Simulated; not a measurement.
Species: H₄S₂ (charge +1, doublet). It need not be the lowest isomer of its formula. 
Geometry from a B3LYP-D3(BJ)/def2-TZVP optimisation:
SMILES: S.[SH2+]
```xyz
6

S     -0.0036    -0.1427    -1.4247
H      0.9804     0.7780    -1.5092
H     -0.9766     0.7900    -1.5056
S      0.0050     0.1427     1.4247
H      0.9657    -0.8026     1.5058
H     -0.9910    -0.7651     1.5090
```
Charge +1, spin multiplicity 2.

Basis-set convergence of Hartree-Fock and CCSD correlation energies (hartree) with the program. Cores are frozen in the correlated levels unless marked. Open shells are spin-unrestricted. No spin-orbit coupling. No relativistic terms.

| basis | functions | E(HF) | E(corr, CCSD) |
|---|---|---|---|
| cc-pV(D+d)Z | 66 | -797.09263 | -0.32607 |
| cc-pV(T+d)Z | 134 | [?] | [?] |

Q: Complete the blanks.

A: 
- cc-pV(T+d)Z, E(HF): -797.12377
- cc-pV(T+d)Z, E(corr, CCSD): -0.40790
